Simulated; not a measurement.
Reactions of C₄H₆O₂ (`C=COC(C)=O`).

Calculated with an electronic-structure code (gas phase, PBE0-D4/def2-TZVP geometries, no zero-point term in ΔE). CCSD(T)/CBS is the MP2 limit (def2-TZVPP, def2-QZVPP) plus CCSD(T) − MP2 in def2-TZVPP, frozen cores. This one scheme is used for every species. DFT in def2-TZVPP. Each species was taken in one conformer, which may not be the lowest.

```csv
reaction,CCSD(T)/CBS(def2) (kJ/mol)
`C=COC(C)=O` → `C=CC` + `O=C=O`,-53
`C=COC(C)=O` → `CC(=O)/C=C\O`,?
`C=COC(C)=O` + `CO[Si]O` → `CO[Si]OC` + `C=COC=O`,?
`C=COC(C)=O` → `COC1C=CO1`,195
`C=COC(C)=O` → `C=C(O)CC=O`,49
`C=COC(C)=O` + `OB(O)Cl` → `C=COB(O)Cl` + `CC(=O)O`,2
`C=COC(C)=O` + SiH₄ → `C=COC(=O)[SiH3]` + CH₄,-2
`C=COC(C)=O` → `C#COC(C)O`,?
`C=COC(C)=O` + H₂ → `C=COC=O` + CH₄,-26
`C=COC(C)=O` → `C=C=C(O)CO`,158
```

(1) Fill in the missing values. (Estimate.)

Largest T1 diagnostic: 0.018, for `O=C=O`.

Answers

(1) The program gave: `C=COC(C)=O` → `CC(=O)/C=C\O`: -18.0 kJ/mol; `C=COC(C)=O` + `CO[Si]O` → `CO[Si]OC` + `C=COC=O`: +111.1 kJ/mol; `C=COC(C)=O` → `C#COC(C)O`: +197.3 kJ/mol.

Wall-clock times of runs on species here: CCSD(T)/def2-TZVPP single point (18 runs), 0.1 s to 5.3 min each. They ran on 2 to 4 threads of various AMD EPYC and Arm Neoverse processors (where recorded). Some shared hosts; development build.
